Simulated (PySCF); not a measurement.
Compound: PdCp(SMe)(PH3), C₆H₁₁PPdS (singlet state).
Geometry (PBE0-D3(BJ)/def2-SVP, Å), atoms numbered from 1 in this order:
```
atom  x, y, z in Å
Pd1   -0.1930   -0.4061   -0.0594
C2     1.1794   -0.3432    1.7434
C3     0.4043   -1.5348    1.9291
C4    -0.9381   -1.1368    2.0307
C5    -0.9864    0.3127    2.0157
C6     0.3268    0.7983    1.9048
H7     2.2600   -0.3121    1.6060
H8     0.7835   -2.5548    1.9173
H9    -1.7981   -1.7940    2.1557
H10   -1.8893    0.9121    2.1285
H11    0.6367    1.8414    1.8797
S12    1.3078   -0.4175   -1.8306
C13    1.5784    1.3539   -2.1147
H14    0.6476    1.8768   -2.3859
H15    2.2832    1.4485   -2.9557
H16    2.0162    1.8459   -1.2343
P17   -1.6151   -0.4604   -1.7591
H18   -3.0240   -0.4281   -1.5296
H19   -1.5730   -1.5745   -2.6310
H20   -1.5445    0.5868   -2.7113
```

The calculation used TDDFT CAM-B3LYP/def2-SVPD, vertical, gas phase, core orbitals frozen in the response, def2 core potentials past Kr (PySCF 2.14.0, density-fitted response routines). Spin–orbit coupling is left out.

Kohn–Sham orbitals with the atoms that hold most of them (Löwdin shares over 4%, at most four atoms; ? is withheld):

```json
{"orbital": "HOMO-3", "ε (eV)": "-8.87", "atoms": "Pd1 61%, P17 11%, C2 6%"}
{"orbital": "HOMO-2", "ε (eV)": "-7.79", "atoms": "S12 35%, Pd1 15%, C4 11%, C5 8%"}
{"orbital": "HOMO-1", "ε (eV)": "-6.98", "atoms": "S12 55%, Pd1 11%, C13 8%, C6 5%"}
{"orbital": "HOMO", "ε (eV)": "-6.88", "atoms": "?"}
{"orbital": "LUMO", "ε (eV)": "?", "atoms": "?"}
{"orbital": "LUMO+1", "ε (eV)": "0.74", "atoms": "Pd1 28%, P17 16%, H20 10%, H19 10%"}
{"orbital": "LUMO+2", "ε (eV)": "1.11", "atoms": "Pd1 37%, P17 22%, H20 6%, H19 6%"}
```

Q: Give the leading atoms of the HOMO.

A: Pd1 (bonded to 5 C, P and S) 25%; C3 (bonded to 2 C, Pd and H) 16%; S12 (bonded to C and Pd) 13%; C6 (bonded to 2 C, Pd and H) 13%. By element: carbon 29% or more, palladium 25%, sulfur 13%.

Q: Give the leading atoms of the LUMO.

A: Pd1 (bonded to 5 C, P and S) 39%; S12 (bonded to C and Pd) 16%; P17 (bonded to Pd and 3 H) 8%; C2 (bonded to 2 C, Pd and H) 7%.

Q: What is the LUMO energy, and the HOMO–LUMO gap?

A: ε(LUMO) = -0.91 eV; the gap is 5.97 eV (0.2193 hartree).

Q: How does S1 compare with the orbital gap of 5.97 eV?

A: S1 is at 2.24 eV (f = 0.0005), 3.73 eV below the gap, made of HOMO→LUMO (84%), HOMO-1→LUMO (11%). Without the coupling terms of the response equations the lowest excitation would equal the gap.

Q: One configuration dominates each of S1, S2 and S7. Which, and how do the shares of the two leading atoms of either orbital change from the occupied to the empty one?

A: 
- S1 (2.24 eV, f 0.0005), HOMO→LUMO (84%): Pd1 25% → 39%, C3 16% → at most 8%, S12 13% → 16%; the Löwdin share of palladium is 25% in HOMO and 39% in LUMO
- S2 (2.58 eV, f 0.0051), HOMO-1→LUMO (80%): S12 55% → 16%, Pd1 11% → 39%; the Löwdin share of palladium is 11% in HOMO-1 and 39% in LUMO
- S7 (5.15 eV, f 0.0014), HOMO→LUMO+1 (70%): Pd1 25% → 28%, C3 16% → at most 10%, P17 at most 13% → 16%; the Löwdin share of palladium is 25% in HOMO and 28% in LUMO+1

The TDDFT CAM-B3LYP/def2-SVPD run behind this (20 atoms in its input) took 5.6 min of wall time on one thread of Intel Xeon at 2.5 GHz, with a peak memory of 1.8 GiB. The host was shared with other jobs, which can slow a run.
